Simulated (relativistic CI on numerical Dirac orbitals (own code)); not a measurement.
Line list: Electric-dipole lines, Lv CXI

Computed by Dirac-Coulomb-Breit CI, orbitals from a KLI potential per configuration, a model potential for QED, unscaled Slater integrals (own radial code, finite nucleus).

CI space (outside the closed core 1s2): 2s²2p², 2s2p³, 2p⁴, 2s²2p3s, 2s²2p3p, 2s²2p3d, 2p³3s, 2s2p²3s, 2p³3p, 2s²2p4s, 2p³3d, 2s²2p4p, 2s²3s², 2s2p²3p, 2s²2p4d, 2s²2p4f. Levels of other configurations are missing.

| λ vac (nm) | Lower | Upper | A (s⁻¹) | gf | Branching (%) |
| --- | --- | --- | --- | --- | --- |
| 0.03225 | 2s²2p² ³P0 [1] | 2s²2p3d ³D°1 [27] | 1.51e+16 | 7.04e-01 | 89.2 |
| 0.03557 | 2s²2p² ¹D2 [3] | 2s2p²3p ³P°2 [65] | 4.00e+15 | 3.79e-01 | 80.2 |
| 0.03572 | 2s²2p² ¹D2 [3] | 2s2p²3p ³D°3 [60] | 4.85e+15 | 6.50e-01 | 99.3 |
| 0.03574 | 2s²2p² ³P0 [1] | 2s2p²3p ³P°1 [22] | 4.96e+15 | 2.85e-01 | 99.1 |
| 0.03680 | 2s²2p² ¹D2 [3] | 2s²2p4d ³F°3 [45] | 3.28e+15 | 4.66e-01 | 75.7 |
| 0.04873 | 2s²2p² ³P1 [2] | 2s²2p3d ³P°2 [31] | 8.91e+15 | 1.59e+00 | 89.8 |
| 0.04875 | 2s²2p² ¹D2 [3] | 2s²2p3d ³F°3 [30] | 9.86e+15 | 2.46e+00 | 99.9 |
| 0.06112 | 2s²2p² ¹D2 [3] | 2s²2p3s ³P°1 [17] | 2.28e+15 | 3.83e-01 | 73.0 |
| 0.08486 | 2s²2p² ³P2 [6] | 2s2p³ ¹P°1 [33] | 2.56e+15 | 8.28e-01 | 71.2 |
| 0.08518 | 2s2p³ ³P°2 [4] | 2p⁴ ³P2 [14] | 1.49e+15 | 8.09e-01 | 50.7 |
| 0.08537 | 2s²2p² ³P1 [2] | 2s2p³ ³P°1 [12] | 2.25e+15 | 7.38e-01 | 96.5 |
| 0.08539 | 2s²2p² ¹D2 [3] | 2s2p³ ³P°1 [13] | 1.74e+15 | 5.72e-01 | 76.8 |
| 0.08541 | 2s²2p3s ³P°1 [17] | 2s2p²3s ¹D2 [63] | 1.77e+15 | 9.68e-01 | 50.6 |
| 0.08543 | 2s²2p² ¹D2 [3] | 2s2p³ ¹D°2 [11] | 2.74e+15 | 1.50e+00 | 91.6 |
| 0.08576 | 2s²2p² ³P0 [1] | 2s2p³ ¹P°1 [5] | 1.98e+15 | 6.55e-01 | 100.0 |
| 0.08583 | 2s2p³ ¹D°2 [11] | 2p⁴ ¹D2 [35] | 2.74e+15 | 1.51e+00 | 60.7 |
| 0.08592 | 2s²2p² ³P2 [6] | 2s2p³ ³P°2 [32] | 1.47e+15 | 8.15e-01 | 96.9 |
| 0.08624 | 2s2p³ ¹P°1 [5] | 2p⁴ ³P2 [14] | 1.45e+15 | 8.06e-01 | 49.2 |
| 0.08669 | 2s²2p² ¹D2 [3] | 2s2p³ ³D°3 [9] | 4.74e+14 | 3.74e-01 | 99.1 |
| 0.13529 | 2s²2p3p ³D2 [24] | 2s²2p4d ³F°3 [45] | 1.03e+15 | 1.99e+00 | 23.8 |
| 0.13536 | 2s²2p3p ³P1 [25] | 2s²2p4d ³P°2 [44] | 9.31e+14 | 1.28e+00 | 21.1 |
| 0.13663 | 2s²2p3d ³F°2 [26] | 2s²2p4f ³G3 [46] | 2.13e+15 | 4.17e+00 | 91.7 |
| 0.13699 | 2s²2p3d ³D°1 [27] | 2s²2p4f ³F2 [47] | 1.91e+15 | 2.68e+00 | 79.3 |
| 0.14707 | 2s²2p3d ³P°2 [31] | 2s²2p4f ³D3 [49] | 1.98e+15 | 4.50e+00 | 90.1 |
| 0.14708 | 2s²2p3d ³F°3 [30] | 2s²2p4f ³G4 [48] | 2.09e+15 | 6.09e+00 | 94.8 |
| 0.29170 | 2s2p²3s ⁵P1 [20] | 2s2p²3p ³P°2 [28] | 2.39e+14 | 1.53e+00 | 85.9 |
| 0.29192 | 2s²2p3s ³P°1 [17] | 2s²2p3p ³D2 [24] | 2.40e+14 | 1.53e+00 | 84.1 |
| 0.29301 | 2s²2p3p ³D1 [18] | 2s²2p3d ³F°2 [26] | 1.77e+14 | 1.14e+00 | 9.6 |
| 0.71546 | 2s²2p4s ³P°1 [36] | 2s²2p4p ³D2 [40] | 5.66e+13 | 2.17e+00 | 21.0 |
| 0.71856 | 2s²2p4p ³D1 [38] | 2s²2p4d ³F°2 [42] | 5.10e+13 | 1.97e+00 | 3.9 |

Terms are leading LS components. Brackets give the number of a level in order of energy, since labels repeat. The list gives strong lines, with weight on those to low levels, without lines whose two gauges differ by over a factor of 2.5, among the lowest 73 of 219 levels, so that lines to higher ones, which can be the strongest, are missing. Levels whose partners in the same complex of configurations lie outside the list can be far off, and so can their lines. Rates are taken at the computed energies, electric ones in the length gauge.

At this charge energies of transitions that change n are usually good to better than 1 %, and those within a shell (Δn = 0) to a few per cent.

**Question.** From the table, what is the radiative lifetime of 2s²2p4d ³F°3?

**Answer.** The listed rates from this level add up to about 4.31e+15 s⁻¹, 100 % of its decay; with all channels τ = 2.31e-16 s.

LS names give the leading component of a level, which can be under half, so a name can repeat, a term be missing and a line seem to break the LS rules.

Run time: the run behind this took 0.87 s of wall time on one thread (processor not recorded).
